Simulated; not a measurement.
C₁₀H₂F₁₂O₅Ti⁻, that is TiO(hfac)2 with one electron more, relaxed as a doublet with UKS r2SCAN-D4/def2-SVP, starting from the r2SCAN-D4/def2-SVP geometry of the neutral singlet. Force threshold 0.03 eV/Å.

Single mean-field runs in def2-SVP are fitted with def2-universal-jkfit.

Start:

```xyz
30

Ti   -0.669   -0.484   -0.196
O    -1.925   -1.392   -0.564
O    -1.115    0.348    1.586
C    -1.663    1.443    1.900
C    -1.931    1.597    3.403
F    -0.773    1.571    4.068
F    -2.691    0.591    3.835
F    -2.553    2.749    3.683
C    -1.995    2.481    1.019
C    -1.656    2.363   -0.334
C    -1.912    3.532   -1.295
F    -2.684    3.129   -2.305
F    -0.750    3.964   -1.792
F    -2.516    4.557   -0.681
O    -1.110    1.361   -0.879
H    -2.462    3.390    1.392
O     0.620   -0.707   -1.731
C     1.585   -1.500   -1.923
C     2.206   -1.399   -3.323
F     2.707   -0.173   -3.501
F     1.274   -1.616   -4.250
F     3.192   -2.287   -3.495
C     2.116   -2.393   -0.984
C     1.599   -2.404    0.318
C     2.237   -3.297    1.390
F     1.320   -4.115    1.905
F     2.727   -2.535    2.372
F     3.235   -4.037    0.892
O     0.633   -1.706    0.739
H     2.955   -3.033   -1.248
```

```json
{"step": "1", "energy (eV)": "-76296.5595", "largest force component (eV/Å)": "1.648", "SCF passes": "35"}
{"step": "2", "energy (eV)": "-76296.7296", "largest force component (eV/Å)": "0.565", "SCF passes": "27"}
{"step": "3", "energy (eV)": "-76296.7577", "largest force component (eV/Å)": "0.035", "SCF passes": "26"}
{"step": "4", "energy (eV)": "-76296.7614", "largest force component (eV/Å)": "0.060", "SCF passes": "26"}
{"step": "5", "energy (eV)": "-76296.7663", "largest force component (eV/Å)": "0.353", "SCF passes": "33"}
{"step": "6", "energy (eV)": "-76296.7784", "largest force component (eV/Å)": "0.143", "SCF passes": "28"}
{"step": "7", "energy (eV)": "-76296.7852", "largest force component (eV/Å)": "0.037", "SCF passes": "25"}
{"step": "8", "energy (eV)": "-76296.7914", "largest force component (eV/Å)": "0.140", "SCF passes": "32"}
{"step": "9", "energy (eV)": "-76296.7954", "largest force component (eV/Å)": "0.074", "SCF passes": "26"}
{"step": "10", "energy (eV)": "-76296.7993", "largest force component (eV/Å)": "0.031", "SCF passes": "24"}
{"step": "11", "energy (eV)": "-76296.8013", "largest force component (eV/Å)": "0.065", "SCF passes": "24"}
{"step": "12", "energy (eV)": "-76296.8025", "largest force component (eV/Å)": "0.035", "SCF passes": "26"}
{"step": "13", "energy (eV)": "-76296.8035", "largest force component (eV/Å)": "0.012", "SCF passes": "25"}
{"step": "14", "energy (eV)": "-76296.8038", "largest force component (eV/Å)": "0.023", "SCF passes": "24"}
```

Force components are those of the run's own axes.

End:

Cartesian coordinates in Å:
```
Ti -1.119 -0.809 -0.328
O -2.390 -1.728 -0.701
O -1.488 0.015 1.463
C -1.601 1.244 1.822
C -1.658 1.440 3.322
F -0.535 0.998 3.920
F -2.683 0.760 3.870
F -1.810 2.736 3.671
C -1.663 2.347 0.963
C -1.605 2.161 -0.424
C -1.667 3.352 -1.358
F -2.696 3.249 -2.220
F -0.547 3.456 -2.098
F -1.817 4.521 -0.699
O -1.493 1.033 -1.029
H -1.765 3.350 1.373
O 0.185 -0.957 -1.845
C 1.392 -1.394 -1.883
C 2.101 -1.119 -3.192
F 2.195 0.203 -3.433
F 1.441 -1.658 -4.234
F 3.357 -1.617 -3.218
C 2.056 -2.063 -0.847
C 1.397 -2.312 0.363
C 2.112 -3.030 1.488
F 1.455 -4.146 1.856
F 2.208 -2.255 2.585
F 3.367 -3.401 1.153
O 0.190 -1.975 0.647
H 3.082 -2.398 -0.986
```

By distances, no bond broke or formed. The bond that changes most is O3–C4, from 1.26 to 1.28 Å (atoms count from 1).

The force fell under the threshold at step 13, but the optimiser went on. No frequencies were taken in this run, so the end may be a saddle point.

It took 1.8 min on 2 threads of AMD EPYC 7R13 on a shared host and a share (18 GiB) of an NVIDIA H100 80GB HBM3.
